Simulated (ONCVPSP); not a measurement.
# neptunium (Np): variants of one ONCV potential

Base potential:

ONCVPSP 4.0.1 input, shortened (lines: element, Z, core and valence counts, functional; n l f; lmax; l rc ep ncon nbas qcut; lloc lpopt rc5 dvloc0; l nproj debl; icmod fcfact rcfact), BLYP, fully relativistic:

```
  Np 93.00   12    7  -106131      upf
    1    0    2.00
    2    0    2.00
    2    1    6.00
    3    0    2.00
    3    1    6.00
    3    2   10.00
    4    0    2.00
    4    1    6.00
    4    2   10.00
    4    3   14.00
    5    0    2.00
    5    1    6.00
    5    2   10.00
    5    3    4.00
    6    0    2.00
    6    1    6.00
    6    2    1.00
    7    0    1.75
    7    1    0.25
    3
    0    2.40    0.00    5   10    4.40
    1    3.50    0.00    4    8    4.90
    2    1.25    0.00    4    8   12.70
    3    1.60    0.00    3    7   11.70
    4    5    1.10    0.00
    0    2    1.30
    1    2    1.50
    2    2    3.90
    3    3    1.80
    0    0.00    0.00
```

Open shells are filled in proportion to 2j + 1.

Cutoffs, loose and tight: the cutoffs (Ha) at which the residual kinetic energy of the hardest occupied pseudo-wave falls to 1 and 0.1 mHa per electron. They do not see the model core or the augmentation charge, which bear on the density cutoff. Test errors are all-electron minus pseudo excitation energies from the reference, over the configurations 5d10 5f4 6s2 6p6 6d1 7s2 7p0; 5d10 5f4 6s2 6p6 6d1 7s1 7p0; 5d10 5f4 6s2 6p6 6d1 7s0 7p0; 5d10 5f4 6s1 6p6 6d1 7s2 7p0. A dash means not determined; rows that change the core or the reference have their own tests. The largest error is taken over the tests solved by every variant that gives reliable tests at all: 5d10 5f4 6s1 6p6 6d1 7s2 7p0; 5d10 5f4 6s2 6p6 6d1 7s1 7p0; 5d10 5f4 6s2 6p6 6d1 7s2 7p0.

A true bound ghost makes a file unfit for plane-wave use even where its test errors are small: the radial tests pick states by their node count and pass the ghost by.

| change | outcome | cutoff, loose | cutoff, tight | bound ghosts | GHOST(+) flags above zero | largest test error (meV) |
| --- | --- | --- | --- | --- | --- | --- |
| base | generated | 50 Ha | 58 Ha | s, p3/2, p1/2 | none | -66 |
| functional PBE | generated | 50 Ha | 58 Ha | s, p3/2, p1/2 | none | -67 |
| core [Xe] 4f14 5d10, valence charge 15; reference 5f4 6s2 6p6 6d1.5 7s1.5; waves now 6s+7s: rc 2.35 bohr, ncon 4, nbas 9, qcut 5.3 1/bohr, 2 projectors; 6p: rc 2.75 bohr, ncon 3, nbas 6, qcut 5.6 1/bohr, 2 projectors, debl 1.3 Ha; 6d: rc 3.85 bohr, ncon 4, nbas 8, qcut 4.2 1/bohr, 3 projectors, debl 3.9 Ha; 5f: rc 1.60 bohr, ncon 4, nbas 9, qcut 9.8 1/bohr, 1 projector; local potential polynomial inside 1.25 bohr (lpopt 5, dvloc0 4 Ha) | generated | 40 Ha | 45 Ha | s | p3/2, d5/2, p1/2, d3/2 | -77 |
| p: ncon 5, nbas 9 | generated | 50 Ha | 58 Ha | s, p3/2, p1/2 | none | -69 |

Timing: 4 timed runs behind this needed 12 s of wall time each, on one thread (processor not recorded).
